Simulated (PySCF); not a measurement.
Method: PBE-D3(BJ)/def2-TZVP // B3LYP-D3(BJ)/def2-SVP run with PySCF 2.14.0. All species are isolated molecules in the gas phase. One relaxed conformer stands for a flexible species; it need not be the lowest. Excitations are Tamm–Dancoff values on a coarser integration grid. The basis has no diffuse functions, so Rydberg states are missing or too high.

Reference species (SMILES): `C[CH2][SnH]([CH2]C)[CH2]C` (neutral, multiplicity 1).

```
Quantity                  Result
----------------------  --------
S1 excitation (TDA)      5.95 eV
S1 oscillator strength     0.006
S1–T1 gap (TDA)          0.32 eV
LUMO                    -0.18 eV
```

Changed species: `C[CH2][Sn]([CH2]C)([CH2]C)[CH2]C` (0 of 4 C2H5 replaced by H; the reference has 1 of 4 C2H5 replaced by H).

**Question.** Give the shifts of the S1 excitation (TDA), S1 oscillator strength, S1–T1 gap (TDA) and LUMO.

**Answer.** the S1 excitation (TDA) drops by 0.26 eV, to 5.69 eV; the S1 oscillator strength is nearly the same; the S1–T1 gap (TDA) falls by 0.05 eV, to 0.27 eV; the LUMO falls by 0.12 eV, to -0.30 eV.
